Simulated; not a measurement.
Reactions of `[Cl][Hf]([Cl])([Cl])[SeH]`.

Computed with an electronic-structure code on PBE0-D4/def2-TZVP structures; ΔE is electronic, products minus reactants. CCSD(T)/CBS adds triple-zeta CCSD(T) − MP2 to the extrapolated MP2 energy (def2 sets, frozen cores). This one scheme is used for every species. Functionals use def2-TZVPP. Elements past krypton have def2 core potentials. For Ge, Hf, In, Se outer-core shells are correlated without core-valence functions, which leaves a few kJ/mol of doubt a bond. Scalar relativity is left out up to krypton. Each species was taken in one conformer, which may not be the lowest.

```tsv
reaction	HF/CBS(def2) (eV)	PBE-D4 (eV)	ωB97M-V (eV)
`[Cl][Hf]([Cl])([Cl])[SeH]` + H–F → `[F][Hf]([Cl])([Cl])[Cl]` + H₂Se	-1.02	-0.84	-0.92
`[Cl][Hf]([Cl])([Cl])[SeH]` + `C[Si](C)(S)Cl` → `C[Se][Hf]([Cl])([Cl])[Cl]` + `C[SiH](S)Cl`	0.67	0.60	0.65
`[Cl][Hf]([Cl])([Cl])[SeH]` + `[F][In]([F])[O][SiH3]` → `[SiH3][O][Hf]([Cl])([Cl])[Cl]` + `[F][In]([F])[SeH]`	-1.74	-1.63	-1.67
`[Cl][Hf]([Cl])([Cl])[SeH]` + `[OH][Ge][Cl]` → `[OH][Hf]([Cl])([Cl])[SeH]` + `[Cl][Ge][Cl]`	-0.12	-0.10	-0.09
`[Cl][Hf]([Cl])([Cl])[SeH]` + H₂O → `[OH][Hf]([Cl])([Cl])[Cl]` + H₂Se	-0.62	-0.41	-0.53
```

Question: Give the CCSD(T)/CBS values in the same order. (An estimate is asked.)

Answer: the program gave: -0.73, 0.60, -1.57, -0.05, -0.39 eV.

Largest T1 diagnostic: 0.017, for `[F][In]([F])[O][SiH3]`.

Wall-clock times of runs on species here: PBE0-D4/def2-TZVP vibrational analysis (13 runs), 0.8 s to 3 min each. They ran on 2 to 4 threads of various AMD EPYC, Arm Neoverse and Intel Xeon processors (where recorded), plus one NVIDIA H100 GPU for one of the runs. Some shared hosts and GPUs; development build.
